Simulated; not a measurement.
Reaction (redistribution): `C[SiH](F)[O][AlH2]` + `NC[SiH2][AlH2]` → `C[SiH](F)CN` + `[AlH2][O][SiH2][AlH2]`

Isolated molecules relaxed with PBE0-D4/def2-TZVP; ΔE leaves out vibrations. CCSD(T)/CBS adds triple-zeta CCSD(T) − MP2 to the extrapolated MP2 energy (def2 sets, frozen cores). Functionals use def2-TZVPP. B3LYP here is the variant with VWN-RPA as its local correlation; programs differ in this. One conformer a species, not always the lowest.

```tsv
level	ΔE (kcal/mol)	difference from CCSD(T)/CBS
PBE-D4	7.8	-0.3
r2SCAN-D4	8.2	0.1
PBE0-D4	7.9	-0.2
B3LYP-D4	7.3	-0.8
ωB97X-V	7.4	-0.7
ωB97M-V	7.7	-0.4
B2PLYP	7.7	-0.4
PBE	7.9	-0.2
r2SCAN	8.3	0.2
PBE0	8.0	-0.1
B3LYP	7.4	-0.7
HF/def2-TZVPP	7.4	-0.7
MP2/def2-TZVPP	8.2	0.1
SCS-MP2/def2-TZVPP	7.7	-0.4
CCSD/def2-TZVPP	8.0	-0.1
CCSD(T)/def2-TZVPP	8.2	0.1
HF/def2-QZVPP	7.5	-0.6
MP2/def2-QZVPP	8.2	0.1
SCS-MP2/def2-QZVPP	7.7	-0.4
HF/CBS(def2)	7.5	-0.6
MP2/CBS(def2)	8.1	0.0
CCSD/CBS(def2)	8.0	-0.1
CCSD(T)/CBS	8.1	0
```

Largest T1 diagnostic among the species: 0.013.

In def2-TZVPP, CCSD(T) changes the Hartree–Fock value by +0.8 kcal/mol (the triples alone add +0.2 kcal/mol) and MP2 changes it by +0.8 kcal/mol.

CCSD(T)/CBS has its own doubt, a few kJ/mol and more with outer-core shells, so smaller differences from it don't rank the levels.

Wall-clock times of runs on species here (10 to 13 atoms): PBE-D4/def2-TZVPP single point (4 runs), 2 to 3.6 s each; r2SCAN-D4/def2-TZVPP single point (4 runs), 3.6 to 7 s each; MP2/def2-QZVPP single point (4 runs), 15 to 44 s each; CCSD(T)/def2-TZVPP single point (4 runs), 70 s to 6.9 min each. They ran on 2 to 4 threads of Arm Neoverse V1 or Arm Neoverse V2. The hosts were shared with other jobs. The program was a development build.
